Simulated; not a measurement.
Starting geometry of a relaxation: Sn(Me)2Cl2 (intended: SMILES [CH3][Sn]([CH3])([Cl])[Cl]), torsions set: C1-Sn2-C3-H9 = 180 deg, H6-C1-Sn2-C3 = 120 deg.

```xyz
11

C      1.2739    -1.5172    -0.0192
Sn    -0.5403    -0.2621    -0.1967
C     -0.4792     1.8936     0.3097
Cl    -2.2149    -1.2324     1.1029
Cl    -1.2993    -0.4509    -2.3933
H      1.0784    -2.3120     0.6870
H      2.0896    -0.9004     0.3337
H      1.5114    -1.9218    -0.9936
H     -1.4665     2.3111     0.1526
H      0.2397     2.3902    -0.3315
H     -0.1928     2.0017     1.3483
```
Charge 0, spin multiplicity 1.

What does the optimisation end at, by PBE0/def2-TZVP with def2 ECPs, restricted as run?

After 5 energy evaluations the energy has fallen by 2.45 kcal/mol and the intended bonds are there. The end point (Cs): first-order saddle, 72i cm⁻¹. The set torsions now read -180, 121°. The lowest imaginary mode moves mainly H6, H8, H7. The symmetry of the start probably held the run here.
Pushed off the saddle, the structure relaxes by a further 0.30 kcal/mol and now the bonds are those of the previous point (now against before: another conformation, C–Sn–C–H torsions 60/61/180° against 0/60/61/120/121/180°). The end point (C2v): minimum. The set torsions now read -180, 60°.

Final geometry:
Distances (Å): C1–Sn2 2.123, C1–H6 1.090, C1–H7 1.090, C1–H8 1.089, Sn2–C3 2.123, Sn2–Cl4 2.336, Sn2–Cl5 2.336, C3–H9 1.089, C3–H10 1.090, C3–H11 1.090; angles (°): Sn2–C1–H6 109.6, Sn2–C1–H7 109.6, Sn2–C1–H8 108.3, H6–C1–H7 110.0, H6–C1–H8 109.7, H7–C1–H8 109.7, C1–Sn2–C3 121.5, C1–Sn2–Cl4 107.1, C1–Sn2–Cl5 107.1, C3–Sn2–Cl4 107.1, C3–Sn2–Cl5 107.2, Cl4–Sn2–Cl5 105.8, Sn2–C3–H9 108.3, Sn2–C3–H10 109.6, Sn2–C3–H11 109.6, H9–C3–H10 109.7, H9–C3–H11 109.7, H10–C3–H11 110.0.

Bonds are judged by distance (1.2 times the sum of covalent radii, 1.32 for bridging hydrogen, 1.5 where pieces are held stiffly; atoms across a flat four-ring of two O, N, S or halogen bridges, and doubly bridged s-block atoms, are not joined).

The first relaxation and Hessian took very roughly 9 core-minutes.
